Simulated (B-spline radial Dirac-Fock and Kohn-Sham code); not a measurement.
These are calculated numbers from a B-spline atomic structure program; the model is Dirac-Fock (average of configuration) total-energy differences with a finite nucleus, the Breit interaction including its frequency dependence, and self-energy and vacuum-polarisation corrections. Correlation and solid-state effects are left out.

Question: Identify the element and charge state from the binding energies below (tabulated ground configuration; the least bound level is included).

```tsv
level	binding energy (eV)
2p1/2	29268.7
2p3/2	23780.6
3s	10269.0
3p3/2	8521.5
3d3/2	7905.5
4p1/2	4577.6
4d	3814.5
```

Answer: Es⁵⁹⁺: Z = 99 with 40 electrons, [Kr] 4d4.
